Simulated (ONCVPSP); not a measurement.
**Am (Z = 95): ONCV pseudisation with PBE, scalar-relativistic reference atom.**

| Property | Result |
| --- | --- |
| Element | Am (Z = 95) |
| Generator | ONCVPSP 4.0.1 |
| Type | optimised norm-conserving Vanderbilt (ONCV) |
| Functional | PBE |
| Relativity | scalar-relativistic |
| Frozen core | [Xe] 4f14 5d10 |
| Valence charge | 17 |
| Reference configuration | 5f6.5 6s2 6p6 6d0.5 7s2 |
| Partial waves | 6s+7s: rc 2.20 bohr, ncon 4, nbas 7, qcut 6.6 1/bohr, 2 projectors; 6p: rc 1.85 bohr, ncon 4, nbas 8, qcut 4.4 1/bohr, 1 projector; 6d: rc 3.46 bohr, ncon 3, nbas 7, qcut 3.6 1/bohr, 1 projector; 5f: rc 1.50 bohr, ncon 3, nbas 8, qcut 9.3 1/bohr, 1 projector |
| Local potential | polynomial inside 1.15 bohr (lpopt 4, dvloc0 0 Ha) |
| Core correction | none |

* Cutoffs needed: 39 Ha and 58 Ha (the cutoffs (Ha) at which the residual kinetic energy of the hardest occupied pseudo-wave falls to 1 and 0.1 mHa per electron)
* Ghost test: ghosts flagged at negative energy: s at -62.1 eV, p at -14.5 eV; GHOST(+) flagged for d at 40.3 eV; a true bound ghost makes a file unfit for plane-wave use
* Largest excitation error: +9.4 meV (all-electron minus pseudo) for 5f7 6s2 6p6 6d1 7s0, out of 4 test configurations

Cost: the ONCVPSP run behind this needed 4.8 s on one thread (processor not recorded).
